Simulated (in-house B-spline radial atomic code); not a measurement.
RPA and G0W0 for the rutherfordium ion Rf²⁺, [Rn] 5f14 7s2, as one setting changes: the radius of a hard wall (bohr). Start: PBE. A dash marks a level of low quasi-particle weight. Computed with a B-spline radial code for spherical atoms: all electrons, scalar-relativistic (spin-free one-electron X2C), finite nucleus, each spin shell either full or empty, empty states to l = 9 with an (l + 1/2)⁻⁴ tail; G0W0 by contour deformation at full frequency.

Without the two-electron picture change, the correlation of inner shells comes somewhat too large for so heavy an element.

| radius of a hard wall (bohr) | mean-field level (eV) | G0W0 level (eV) | RPA correlation (Eh) |
| --- | --- | --- | --- |
| 5 | -18.771 | 7s -23.114 | -10.043 |
| 6 | ? | ? | ? |
| 8 | ? | ? | ? |
| 12 | -20.214 | 7s -24.113 | -10.015 |

(1) What belongs in the row for 6?

(2) What belongs in the row for 8?

Answers

(1) mean-field level (eV): -19.872; G0W0 level (eV): 7s -23.952; RPA correlation (Eh): -10.026.

(2) mean-field level (eV): -20.201; G0W0 level (eV): 7s -24.118; RPA correlation (Eh): -10.018.

Cost: 4 timed runs behind this took 9.3 to 11 s of wall time each, on one thread (processor not recorded).
